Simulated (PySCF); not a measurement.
BeF₂, charge -1, doublet, at a GFN2-xTB geometry (such geometries of metal compounds can be far from the true shape) (a state made from the parent by changing its charge; the spin is typed, not shown lowest).

Here is a job for PySCF.
```python
from pyscf import gto, scf, dft, solvent

mol = gto.Mole()
mol.atom = '''
    Be    0.16083742   -0.61394482    0.36901490
    F     1.18939795    0.12779708   -0.63035450
    F    -1.26088124    0.14506728    0.46634788
'''
mol.basis = '6-31g'
mol.charge = -1
mol.spin = 1
mol.verbose = 3
mol.build()

mf = dft.UKS(mol)
mf.xc = 'pbe0'
mf = mf.ddCOSMO()
mf.with_solvent.eps = 1.8819
mf.kernel()
```

Task: Give the HOMO energy at the level PySCF with PBE0/6-31G, ddCOSMO(n-hexane).

Result: -0.74 eV

Task: Predict the nuclear repulsion energy from PBE0/6-31G, ddCOSMO(n-hexane).

Result: 39.5645 Eh

Task: Estimate the total energy that PBE0/6-31G, ddCOSMO(n-hexane) returns for this input.

Result: -214.3368 Eh

These values belong to the state on which the SCF converged, which isn't shown to be the lowest.
